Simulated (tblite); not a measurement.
Level: GFN2-xTB in tblite, geometry and Hessian alike; calculated harmonic values, unscaled, isolated species. Against measured fundamentals such values can be off by several per cent, at times by over 20. One conformer each. Open shells enter through the occupations alone, without spin polarisation, and single modes of such species can be off by tens of per cent. Thermal functions are those of the rigid rotor and harmonic oscillator, without mixing of conformers.

Question: Order these by their zero-point energy, highest first (kcal/mol).
A. `O=C1C=C1[C](F)C(F)F` [radical]
B. `[C-]#[N+]/C=C/C=C/C=C/OC`
C. `O[C]1C=C1C(F)=C(F)F` [radical]
D. `C=[C][C@@H](F)CC#N` [radical]
E. `C1[C](C)CC1Cl` [radical]
F. `O=C1C=COC([CH]O)=C1` [radical]

Answer: B (91.4), E (70.6), F (60.3), D (51.7), A (35.2), C (34.5).

| SMILES | atoms | mass (u) | symmetry number | modes under 300 cm⁻¹ | ZPE (kcal/mol) | S translation (cal/(mol K)) | S rotation | S vibration | S spin | S | Cp |
| --- | --- | --- | --- | --- | --- | --- | --- | --- | --- | --- | --- |
| [C-]#[N+]/C=C/C=C/C=C/OC | 19 | 135.07 | 1 | 10 | 91.4 | 43.2 | 31.6 | 54.9 | 0.0 | 129.7 | 58.6 |
| C[C]1CC(Cl)C1 | 14 | 103.03 | 1 | 4 | 70.6 | 42.4 | 28.9 | 30.8 | 1.4 | 103.4 | 39.7 |
| O=c1ccoc([CH]O)c1 | 14 | 125.02 | 1 | 4 | 60.3 | 43.0 | 30.4 | 33.5 | 1.4 | 108.3 | 46.3 |
| C=[C][C@@H](F)CC#N | 12 | 98.04 | 1 | 5 | 51.7 | 42.3 | 29.4 | 34.2 | 1.4 | 107.2 | 39.1 |
| O=c1cc1[C](F)C(F)F | 11 | 135.01 | 1 | 5 | 35.2 | 43.2 | 30.8 | 39.7 | 1.4 | 115.1 | 41.9 |
| O[C]1C=C1C(F)=C(F)F | 11 | 135.01 | 1 | 7 | 34.5 | 43.2 | 30.8 | 42.6 | 1.4 | 118.0 | 43.1 |

Entropies and Cp are for 500 K and 1 bar.

Run times: 6 timed runs behind this (GFN2-xTB harmonic vibrations; inputs of 11 to 19 atoms) needed 0.21 to 0.58 s of wall time each (median 0.27 s), on one thread of various AMD EPYC and Arm Neoverse processors. The hosts were shared, so the times are rough.
